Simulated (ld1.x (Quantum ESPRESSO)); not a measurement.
## Scattering properties, ultrasoft potential for Hf

* Element: Hf (Z = 72)
* Generator: ld1.x (Quantum ESPRESSO) 7.5
* Type: ultrasoft
* Functional: BLYP
* Relativity: scalar-relativistic
* Frozen core: [Kr] 4d10 4f14 5s2
* Valence charge: 10
* Reference configuration: 5p6 5d2 6s2 6p0
* Partial waves: 6s (bound): rcut 2.30, rcutus 2.80 bohr; 6s channel at 1.2 Ry: rcut 2.30, rcutus 2.80 bohr; 5p (bound): rcut 2.10, rcutus 2.40 bohr; 6p (bound, empty): rcut 2.10, rcutus 2.40 bohr; 5d (bound): rcut 2.60, rcutus 2.95 bohr; 5d channel at 1.45 Ry: rcut 2.60, rcutus 2.95 bohr
* Local potential: all-electron potential smoothed inside 2.45 bohr (lloc = -2)
* Core correction: Bessel-smoothed model core, default radius (core density twice the valence density)
* Augmentation charge: PSQ, inside the norm-conserving radii

The phase is arctan(r·u′/u) with u = r·R(r), unwrapped; energies in Ry, scanned from -5 to 5 Ry. A pole is an energy at which the radial function vanishes at the test radius. The pseudo phase is shifted by a multiple of π to meet the all-electron one at the reference energy, and phase errors are pseudo minus all-electron; the curves can meet again beyond the range given. Levels narrower than the energy grid can be missing from the lists of poles. n/a: not evaluated, since a narrow level or a reset projector energy made the automatic matching unsafe.

**Question.** For each channel, where are the poles, and over which energies does the pseudopotential scatter like the atom?

**Answer.**

| channel | radius (bohr) | reference energy (Ry) | poles, all-electron | poles, pseudo | unbroken range about the reference energy with phases within 0.05 rad | phase error 1 Ry above the reference energy (rad) |
| --- | --- | --- | --- | --- | --- | --- |
| s | 3.21 | -0.37 | 0.96 | 0.96, 3.52 | n/a | n/a |
| p | 3.21 | -0.09 | -2.57, 2.12 | -2.57, 2.10 | below 4.0 | -0.001 |
| d | 3.21 | -0.19 | 0.18, 4.24 | 0.18, 4.16 | the whole range | -0.000 |

Phases in the s channel:

```tsv
E (Ry)	all-electron	pseudo
-5.00	1.407	-1.722
-4.74	-1.720	-1.727
-4.48	-1.729	-1.732
-4.22	-1.736	-1.738
-3.96	-1.744	-1.745
-3.70	-1.751	-1.752
-3.44	-1.760	-1.761
-3.18	-1.771	-1.771
-2.92	-1.783	-1.783
-2.66	-1.797	-1.798
-2.40	-1.815	-1.815
-2.14	-1.837	-1.838
-1.88	-1.867	-1.867
-1.62	-1.908	-1.908
-1.36	-1.969	-1.970
-1.10	-2.071	-2.072
-0.84	-2.272	-2.273
-0.58	-2.768	-2.768
-0.32	-3.702	-3.702
-0.06	-4.258	-4.258
0.20	-4.482	-4.482
0.46	-4.595	-4.595
0.72	-4.665	-4.665
0.98	-4.715	-4.715
1.24	-4.755	-4.755
1.50	-4.791	-4.791
1.76	-4.826	-4.826
2.02	-4.863	-4.864
2.28	-4.907	-4.911
2.54	-4.965	-4.974
2.80	-5.047	-5.079
3.06	-5.186	-5.329
3.32	-5.465	-6.757
3.58	-6.105	-7.983
3.84	-6.919	-8.676
4.10	-7.327	-9.941
4.36	-7.511	-10.489
4.62	-7.610	-10.681
4.88	-7.672	-10.776
```

The run behind this needed 2.4 s of wall time on one thread (processor not recorded).
